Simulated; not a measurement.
Kinetic energies: the exact non-interacting value of the Kohn-Sham orbitals and orbital-free approximations, in hartree. Species: Xe3+ [Kr] 4d10 5s2 5p3; Ac+ [Rn] 7s2. Method: non-relativistic Kohn-Sham, PBE, spin-polarised, spherical densities, point nucleus; computed with a radial shooting solver on a logarithmic mesh with Libxc functionals. Every spin shell is full or empty, so the densities are truly spherical. Functionals are evaluated on that one density, not self-consistently.

| functional | Xe3+ | Ac+ |
|---|---|---|
| exact | 7229.39 | 23720.9 |
| Thomas-Fermi | 6854.2 | 22666 |
| von Weizsacker | 2931.3 | 8101.3 |
| TF + vW | 9785.5 | 30768 |
| TF + vW/9 | 7179.9 | 23567 |
| TF + vW/5 | 7440.4 | 24287 |
| LC94 | 7233.4 | 23730 |
| revAPBEK | 7249.2 | 23766 |
| Perdew 92 | 7180.5 | 23568 |
| Thakkar | 7185.2 | 23533 |
| LKT | 8576.4 | 27350 |
| PG1 | 8286.2 | 26547 |
| DePristo-Kress | 7220.9 | 23677 |
| Ernzerhof | 7199.1 | 23613 |

Of two timed runs behind this, the shorter took 0.34 s of wall time and the longer 0.47 s, on one thread (processor not recorded).
